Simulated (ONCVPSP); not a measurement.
Building the ONCV potential for Tm (Z = 69) (PBE, scalar-relativistic).

Input for ONCVPSP 4.0.1:

```
# ATOM AND REFERENCE CONFIGURATION
# atsym  z   nc   nv     iexc    psfile
  Tm 69.00    9    3        4      upf
#
#   n    l    f
    1    0    2.00
    2    0    2.00
    2    1    6.00
    3    0    2.00
    3    1    6.00
    3    2   10.00
    4    0    2.00
    4    1    6.00
    4    2   10.00
    4    3   13.00
    5    0    2.00
    5    1    6.00
#
# PSEUDOPOTENTIAL AND OPTIMIZATION
# lmax
    3
#
#   l,   rc,      ep,       ncon, nbas, qcut
    0    1.70    0.00    5    8    6.90
    1    2.40    0.00    4    8    4.60
    2    2.40    0.24    4    8    3.60
    3    1.30    0.00    4    9   14.30
#
# LOCAL POTENTIAL
# lloc, lpopt,  rc(5),   dvloc0
    3    5    1.30    0.00
#
# VANDERBILT-KLEINMAN-BYLANDER PROJECTORs
# l, nproj, debl
    0    2    0.50
    1    2    0.80
    2    3    0.80
    3    0    2.90
#
# MODEL CORE CHARGE
# icmod, fcfact, rcfact
    0    0.00    0.00
#
# LOG DERIVATIVE ANALYSIS
# epsh1, epsh2, depsh
   -4.00    5.00    0.02
#
# OUTPUT GRID
# rlmax, drl
    6.00    0.01
#
# TEST CONFIGURATIONS
# ncnf
    4
# nvcnf
#   n    l    f
    4
    4    3   13.00
    5    0    2.00
    5    1    6.00
    6    0    2.00
#
    4
    4    3   13.00
    5    0    2.00
    5    1    6.00
    6    0    1.00
#
    3
    4    3   12.00
    5    0    2.00
    5    1    6.00
#
    5
    4    3   13.00
    5    0    2.00
    5    1    6.00
    5    2    0.50
    6    0    1.50
#
```

Command:

```bash
oncvpsp.x < Tm.dat > Tm.out
```

Resulting log (shortened: citation, most of the input echo, consistency checks and plot data are left out):

```
ONCVPSP  (Optimized Norm-Conservinng Vanderbilt PSeudopotential)
scalar-relativistic version 4.0.1

#   n    l    f        energy (Ha)
    1    0    2.00    -2.1794704E+03
    2    0    2.00    -3.6814771E+02
    2    1    6.00    -3.2508147E+02
    3    0    2.00    -8.3147681E+01
    3    1    6.00    -7.0109177E+01
    3    2   10.00    -5.4024686E+01
    4    0    2.00    -1.6804190E+01
    4    1    6.00    -1.2521377E+01
    4    2   10.00    -6.8369258E+00
    4    3   13.00    -6.4510349E-01
    5    0    2.00    -2.4992371E+00
    5    1    6.00    -1.5237059E+00

Reference configufation results
  iterations    36
  all-electron total energy (Ha)   -1.35667874D+04

Begin loop to  construct optimized pseudo wave functions
and semi-local pseudopoentials for all angular momenta

WARNING wellstate: negative energy specified for n= 6 l=  0
WARNING scattering state with energy  0.25000000
WARNING will be used for the first projector

   Wellstate for l =  0  n =  7
     eigenvalue =   0.2500
     asymptotic potential =   0.7500
     half-point radius =  4.4543

Calculating optimized projector #   1

 for l=   0

    Fraction of norm inside rc  0.875674
    Optimizing pswf for qcut=   6.91 a_B^-1,  ecut=  23.89 Ha
    Residual kinetic energy error=  1.47D-04 Ha
 ERROR pspot:  first pseudo wave function has node,          program will stop
 ERROR pspot: try changing psp parameters for this l
```

The run stopped because the optimised pseudo-wave of the first projector has a node, so the radial equation cannot be inverted for a potential.

The run took about 0.24 s on one core of a shared server CPU.
